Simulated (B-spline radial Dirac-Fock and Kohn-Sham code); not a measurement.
# How the binding energies of Cf²³⁺ add up

System: Cf²³⁺ in the configuration [Xe] 4f14 5d7; nuclear rms radius 5.8435 fm (A = 251).

The run's input, task.json:

```json
{"items": [{
  "Z": 98,
  "q": 23,
  "cfg": [[1, 0, 2], [2, 0, 2], [2, 1, 6], [3, 0, 2], [3, 1, 6], [3, 2, 10], [4, 0, 2], [4, 1, 6], [4, 2, 10], [4, 3, 14], [5, 0, 2], [5, 1, 6], [5, 2, 7]],
  "A": 251,
  "rrms": 5.8435,
  "do": ["binding"]
}]}
```

Command: `python xray_run.py task.json out`

Model: Dirac-Fock energy differences between relaxed states, corrected for Breit and QED terms. Program: a radial finite-basis atomic code. Correlation and solid-state effects are left out. Energies are counted from the vacuum level. Subshells whose hole state is unreliable or did not converge are left out.

All terms are in eV, carry their sign (relaxation lowers the binding energy) and add up to the binding energy; ⟨r⟩ is the mean radius of the orbital in the initial state.

| subshell | −ε (Koopmans) | relaxation | Breit | self-energy | vacuum polarisation | binding energy | ⟨r⟩ (bohr) |
| --- | --- | --- | --- | --- | --- | --- | --- |
| K | 136535.3 | -99.41 | -600.15 | -443.76 | 122.10 | 135514.1 | 0.012 |
| L1 | 26785.7 | -54.98 | -77.26 | -75.92 | 20.38 | 26597.9 | 0.051 |
| L2 | 25881.6 | -61.31 | -127.90 | -9.21 | 3.03 | 25686.2 | 0.041 |
| L3 | 20610.3 | -53.85 | -64.72 | -7.09 | -0.58 | 20484.1 | 0.052 |
| M1 | 7399.4 | -27.09 | -15.87 | -17.87 | 4.83 | 7343.4 | 0.133 |
| M2 | 6986.9 | -28.84 | -26.53 | -2.66 | 0.80 | 6929.7 | 0.125 |
| M3 | 5739.8 | -24.88 | -12.61 | -1.94 | -0.18 | 5700.2 | 0.145 |
| M5 | 4859.1 | -27.48 | -7.70 | 0.46 | -0.19 | 4824.2 | 0.130 |
| N1 | 2398.9 | -8.80 | -3.96 | -4.91 | 1.34 | 2382.6 | 0.288 |
| N2 | 2207.9 | -9.04 | -6.64 | -0.65 | 0.21 | 2191.8 | 0.285 |
| N3 | 1866.3 | -7.24 | -2.78 | -0.46 | -0.06 | 1855.7 | 0.321 |
| N5 | 1502.7 | -7.22 | -1.26 | 0.17 | -0.06 | 1494.3 | 0.326 |
| N6 | 1105.9 | -8.18 | -0.34 | 0.30 | -0.05 | 1097.6 | 0.309 |
| N7 | 1089.0 | -7.90 | 0.09 | 0.23 | -0.05 | 1081.4 | 0.314 |
| O1 | 952.5 | -1.46 | -1.12 | -1.39 | 0.38 | 949.0 | 0.576 |
| O2 | 868.7 | -1.43 | -1.78 | -0.17 | 0.06 | 865.4 | 0.590 |
| O3 | 773.4 | -1.07 | -0.72 | -0.12 | -0.02 | 771.5 | 0.652 |
| O4,5 | 637.7 | -0.90 | -0.36 | 0.07 | -0.02 | 636.5 | 0.706 |

For the deepest level, K (1s), the Breit terms make up -0.443 % of the binding energy, QED -0.237 % and orbital relaxation -0.073 %.

Going to the tabulated ground configuration of the next ion removes an electron from O4,5 (5d), computed at 636.5 eV. NIST lists 630 ± 4 eV as the ionisation energy of this species (theoretical), -6.52 eV from the computed value. Where a p, d or f shell is open in either ion the computed value averages over both j values and all terms, while the table refers to the lowest levels; that difference holds spin-orbit splitting (largest in heavy or highly charged ions), term energies where several electrons share open shells, and correlation, and it can reach 10 % or more.
